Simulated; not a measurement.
Values are calculated unless marked as measured or tabulated.
Species: the nobelium ion No2+. Configuration: [Rn] 5f14.

Level of theory: scalar-relativistic Kohn-Sham, LB94 model potential, spin-polarised, spherical densities, finite nucleus; Fermi nuclear charge, rms radius 5.9 fm (estimated from 0.836 A^(1/3) + 0.57 fm) (a radial shooting solver on a logarithmic mesh with Libxc functionals).

Energy parts (hartree):
part                   energy
kinetic            45269.8486
electron-nucleus  -94619.5062
Hartree            13378.8443
(The LB94 potential has no energy functional, so no total or exchange-correlation energy is given.)

Orbitals (lengths in bohr, moments of r in powers of bohr; r(max) is where P^2 peaks; r(90%) holds 90 % of the orbital's charge):
orbital  occ.  eigenvalue (hartree)       <r^4>    r(max)  r(90%)      <r>
1s          2             -5527.373   1.099e-07  0.006625  0.0218  0.01160
2s          2             -1078.418  0.00001422   0.04079  0.0764  0.04862
2p          6             -858.7350  0.00001463   0.03609  0.0768  0.04684
3s          2             -281.6818   0.0005004    0.1165   0.185   0.1259
3p          6             -222.1254   0.0006536    0.1220   0.199   0.1326
3d         10             -178.4695   0.0005136    0.1003   0.188   0.1214
4s          2             -76.44368    0.009667    0.2585   0.386   0.2703
4p          6             -57.14522     0.01424    0.2817   0.426   0.2959
4d         10             -40.52923     0.01737    0.2842   0.449   0.3054
4f         14             -23.92915     0.01713    0.2420   0.449   0.2939
5s          2             -18.25763      0.1526    0.5216   0.766   0.5435
5p          6             -11.97327      0.2654    0.5874   0.881   0.6203
5d         10              -6.23858      0.5087    0.6543    1.04   0.7157
6s          2              -3.21386       3.753     1.090    1.71    1.199
6p          6              -1.78839       10.99     1.348    2.25    1.545
5f         14              -1.06608       3.892    0.7847    1.67    1.040
7s          0              -0.84188       131.0     2.680    4.17    2.944
6d          0              -0.73873       76.21     2.033    3.67    2.450

The highest occupied level is 5f at -29.010 eV. The electron density at the nucleus is 1.64e+07 e/bohr^3 (large components only). Summed over all electrons, <r^2> = 50.66 bohr^2, which gives a Langevin (diamagnetic) susceptibility term of -40.1 x 10^-6 cm^3/mol. For comparison, the ionisation energy in NIST's Atomic Spectra Database is 25.8 eV (semi-empirical). In exact Kohn-Sham theory the highest level is minus the ionisation energy, but local and semilocal functionals leave it too shallow, through self-interaction and a potential that decays too fast; potentials with the right tail come closer. The density falls to 0.001 e/bohr^3 at r = 3.39 bohr.

Beside tabulated values, note that scalar-relativistic runs lack spin-orbit coupling.

The calculation behind this took 0.37 s of wall time on one thread (processor not recorded).
